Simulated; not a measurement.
Species: F4+. Configuration: [He] 2s2 2p1.

Method: scalar-relativistic Kohn-Sham, PBE, spin-unpolarised, spherical densities, finite nucleus; Fermi nuclear charge, rms radius 2.8976 fm; computed with a radial shooting solver on a logarithmic mesh with Libxc functionals.

Energy parts (eV):
total: -2509.969
kinetic: 2511.270
electron-nucleus: -5494.815
Hartree: 680.686
exchange-correlation: -207.109

Orbitals (lengths in bohr, moments of r in powers of bohr; <r^-3> diverges for s and p1/2; r(max) is where P^2 peaks):
orbital  occ.  eigenvalue (eV)  r(max)  <r^-3>     <r>
1s          2        -777.1775  0.1143       -  0.1758
2s          2        -116.7051  0.6980       -  0.8387
2p          1         -99.2860  0.5972   13.71  0.7729
3s          0         -38.9872   2.036       -   2.197

The highest occupied level is 2p at -99.286 eV. Summed over all electrons, <r^2> = 2.472 bohr^2, which gives a Langevin (diamagnetic) susceptibility term of -1.96 x 10^-6 cm^3/mol. The electron density at the nucleus is 477.8 e/bohr^3 (large components only).

Time and hardware: the calculation behind this took 0.04 s of wall time on one thread (processor not recorded).
